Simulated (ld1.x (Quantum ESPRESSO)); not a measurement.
**Pseudopotential generation for tantalum: TM, LDA (PZ), scalar-relativistic.**

```
Element                 : Ta (Z = 73)
Generator               : ld1.x (Quantum ESPRESSO) 7.5
Type                    : norm-conserving Troullier–Martins (Kleinman–Bylander form)
Functional              : LDA (PZ)
Relativity              : scalar-relativistic
Frozen core             : [Kr] 4d10 4f14
Valence charge          : 13
Reference configuration : 5s2 5p6 5d3 6s2 6p0
Partial waves           : 5s (bound): rc 1.25 bohr; 5d (bound): rc 2.85 bohr; 5p (bound): rc 1.75 bohr
Local potential         : the p channel
Core correction         : a·sin(br)/r model core inside 1.20 bohr
```

Occupied shells without a wave of their own: 6s. They enter only through the test configuration that unscreens the potential, and ld1.x also counts them in the model core charge.

Task: Does this generation succeed?

Result: No. ld1.x (Quantum ESPRESSO) 7.5 stopped with "run_pseudo: Errors in PS-KS equation": the pseudo-atom solver did not find the valence states with the expected number of nodes, which is the usual sign of a ghost state. Before that it printed "Warning: n=2, l=0 expected 1 nodes, found 2".

Time and hardware: the calculation behind this lasted 0.76 s of wall time on one thread (processor not recorded).
